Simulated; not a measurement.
The californium ion Cf2+, 96 electrons, occupied as [Rn] 5f10.

Calculated with a radial shooting solver on a logarithmic mesh with Libxc functionals: Dirac Kohn-Sham, BP86, spin-unpolarised, spherical densities, finite nucleus; open shells are shared between the two j in proportion to 2j + 1; Fermi nuclear charge, rms radius 5.84 fm (estimated from 0.836 A^(1/3) + 0.57 fm).

Energy parts (eV):
| part | energy |
|---|---|
| total | -900097.44 |
| kinetic | 1142463.22 |
| electron-nucleus | -2359243.93 |
| Hartree | 331434.73 |
| exchange-correlation | -14751.45 |

Orbitals (lengths in bohr, moments of r in powers of bohr):
orbital,occ.,eigenvalue (eV),<r>
1s1/2,2,-135134.2,0.01240
2s1/2,2,-25874.94,0.05116
2p1/2,2,-25043.14,0.04100
2p3/2,4,-19775.67,0.05208
3s1/2,2,-6671.441,0.1336
3p1/2,2,-6283.082,0.1249
3p3/2,4,-5049.448,0.1448
3d3/2,4,-4434.024,0.1244
3d5/2,6,-4193.363,0.1301
4s1/2,2,-1770.344,0.2887
4p1/2,2,-1590.148,0.2858
4p3/2,4,-1258.421,0.3239
4d3/2,4,-972.3058,0.3182
4d5/2,6,-912.7667,0.3293
4f5/2,6,-535.9142,0.3132
4f7/2,8,-519.5974,0.3185
5s1/2,2,-413.5518,0.5901
5p1/2,2,-339.9618,0.6089
5p3/2,4,-255.6678,0.6895
5d3/2,4,-147.6154,0.7581
5d5/2,6,-135.0922,0.7861
6s1/2,2,-70.1850,1.306
6p1/2,2,-48.5527,1.457
6p3/2,4,-35.5683,1.722
5f5/2,4.28571,-19.1554,1.163
5f7/2,5.71429,-17.5266,1.206

The highest occupied level is 5f7/2 at -17.527 eV. The electron density at the nucleus is 1.028e+07 e/bohr^3. Summed over all electrons, <r^2> = 54.11 bohr^2, which gives a Langevin (diamagnetic) susceptibility term of -42.9 x 10^-6 cm^3/mol. For comparison, the ionisation energy in NIST's Atomic Spectra Database is 22.4 eV (semi-empirical). In exact Kohn-Sham theory the highest level is minus the ionisation energy, but local and semilocal functionals leave it too shallow, through self-interaction and a potential that decays too fast; potentials with the right tail come closer.

Beside tabulated values, note that spin-unpolarised runs miss the spin-polarisation part of the exchange energy of open shells.

Timing: the calculation behind this took 0.2 s (wall time) on one thread (processor not recorded).
